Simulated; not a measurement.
Reaction (formal exchange of groups at a Ge–O bond): `FC(F)(F)[O][GeH3]` + `BSC` → `BS[CH2][GeH3]` + `OC(F)(F)F`

Isolated molecules relaxed with PBE0-D4/def2-TZVP; ΔE leaves out vibrations. CCSD(T)/CBS is the MP2 limit (def2-TZVPP, def2-QZVPP) plus CCSD(T) − MP2 in def2-TZVPP, frozen cores. Functionals use def2-TZVPP. For Ge outer-core shells are correlated without core-valence functions, which leaves a few kJ/mol of doubt a bond. Scalar relativity is left out up to krypton. One conformer a species, not always the lowest.

```tsv
level	ΔE (kJ/mol)
PBE-D4	44.1
MP2/def2-TZVPP	46.5
```

Problem. What does CCSD(T)/CBS give? (Best estimate.)

Solution. The program gave: +45.9 kJ/mol. The listed levels differ from it by -1.8, 0.6 kJ/mol.

Largest T1 diagnostic among the species: 0.014.

In def2-TZVPP, CCSD(T) changes the Hartree–Fock value by −20.1 kJ/mol (the triples alone add −2.0 kJ/mol) and MP2 changes it by −22.1 kJ/mol. The D4 term adds −3.9 kJ/mol with B3LYP and −2.2 kJ/mol with PBE0; it sums over pairs of atoms, weighted by their polarisabilities, and B3LYP, whose exchange is more repulsive, gets the larger term.

B3LYP here is the variant with VWN-RPA as its local correlation; programs differ in this.

CCSD(T)/CBS has its own doubt, a few kJ/mol and more with outer-core shells, so smaller differences from it don't rank the levels.

Wall times of runs on species here (6 to 11 atoms): PBE-D4/def2-TZVPP single point (4 runs), 1.4 to 2.8 s each; MP2/def2-QZVPP single point (4 runs), 10 to 28 s each; PBE0-D4/def2-TZVP relaxation (4 runs), 11 to 54 s each; CCSD(T)/def2-TZVPP single point (4 runs), 17 s to 6.7 min each. They ran on 2 to 4 threads of Arm Neoverse V1 or Arm Neoverse V2 (where recorded). Some hosts were shared with other jobs. The program was a development build.
